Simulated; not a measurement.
Ideal-gas functions of CH4Cl2OSi (`OC(Cl)[SiH2]Cl`) at 298.15 K and 1 bar, from a frequency run at PBE0-D4/def2-TZVP.

Molar mass 131.03 g/mol, point group C1 (symmetry number 1), electronic degeneracy 1, moments of inertia 142.751, 349.553, 365.732 u Å². Harmonic wavenumbers (cm⁻¹, unscaled): 60, 121, 189, 333, 425, 489, 526, 571, 618, 668, 752, 865, 943, 1112, 1195, 1244, 1423, 2245, 2277, 3112, 3781.

Use S(trans) = R[1.5 ln M + 2.5 ln T − 1.1517]; rotational temperatures θ = 24.2544 K / I; S(rot) = R[ln(√π/σ · √(T³/θAθBθC)) + 1.5]; for each mode x = 1.438777 ν̃/T, S = R[x/(eˣ − 1) − ln(1 − e⁻ˣ)] and H = RT x/(eˣ − 1); 1 cm⁻¹ = 0.0119627 kJ/mol; R = 8.31446 J/(mol·K).

Problem. By hand: the entropy, in J/(mol·K).

Solution. Translation 169.7. Rotation: θ = 0.1699, 0.0694, 0.0663 K, giving 118.0. Vibration, mode by mode: 18.65, 12.90, 9.36, 5.21, 3.66, 2.87, 2.49, 2.10, 1.76, 1.45, 1.05, 0.67, 0.49, 0.25, 0.18, 0.14, 0.07, 0.00, 0.00, 0.00, 0.00, in all 63.3. Electronic 0.0. Sum 351.0 J/(mol·K).

Problem. By hand: H − E and G − E in kJ/mol, counted from the electronic energy.

Solution. Zero-point energy ½ × 22949 × 0.0119627 = 137.3; thermal vibration 10.3; translation, rotation and pV give 4 RT = 9.9. H − E = 157.5 kJ/mol, and G − E = 157.5 − 298.15 × 351.0/1000 = 52.8 kJ/mol.

Vibration gives 18 % of the entropy, 31.6 J/(mol·K) of it from the modes under 150 cm⁻¹: soft modes count most, and the harmonic formula is weakest for them. The sum counts one conformer and one mirror image; others add a mixing term.

Wall-clock times of runs on this molecule (9 atoms): PBE0-D4/def2-TZVP relaxation, 36 s; PBE0-D4/def2-TZVP vibrational analysis, 2.3 min. They ran on 4 threads of Arm Neoverse V1. The hosts were shared with other jobs. The program was a development build.
